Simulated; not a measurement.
Values are calculated unless marked as measured or tabulated.
Correlation energies from several functionals, in hartree. Species: Mg+ [Ne] 3s1; Cr [Ar] 3d5 4s1; Yb [Xe] 4f14 6s2; At2+ [Hg] 6p3. Code: a radial shooting solver on a logarithmic mesh with Libxc functionals. Model: non-relativistic Kohn-Sham, PBE, spin-polarised, spherical densities, point nucleus. Every spin shell is full or empty, so the densities are truly spherical. Functionals are evaluated on that one density, not self-consistently.

| functional | Mg+ | Cr | Yb | At2+ |
|---|---|---|---|---|
| PW92 | -0.84178 | -1.9372 | -7.1096 | -8.7635 |
| VWN5 | -0.84608 | -1.9469 | -7.1392 | -8.7993 |
| Wigner | -0.53701 | -1.1087 | -3.7651 | -4.4384 |
| Chachiyo | -0.82601 | -1.9004 | -7.0276 | -8.6691 |
| PBE | -0.38204 | -0.98345 | -4.1272 | -5.1650 |
| PW91 | -0.42079 | -1.0736 | -4.4351 | -5.5425 |
| TPSS | -0.38350 | -0.98359 | -4.1278 | -5.1606 |
| revTPSS | -0.39389 | -1.0024 | -4.1678 | -5.2024 |
| SCAN | -0.37947 | -0.99195 | -4.1972 | -5.1921 |
| r2SCAN | -0.38251 | -1.0007 | -4.2156 | -5.2107 |
| B95 | -0.44178 | -1.1539 | -5.1153 | -6.4295 |

Time and hardware: 4 timed runs behind this took 0.19 to 0.45 s of wall time each, on one thread (processor not recorded).
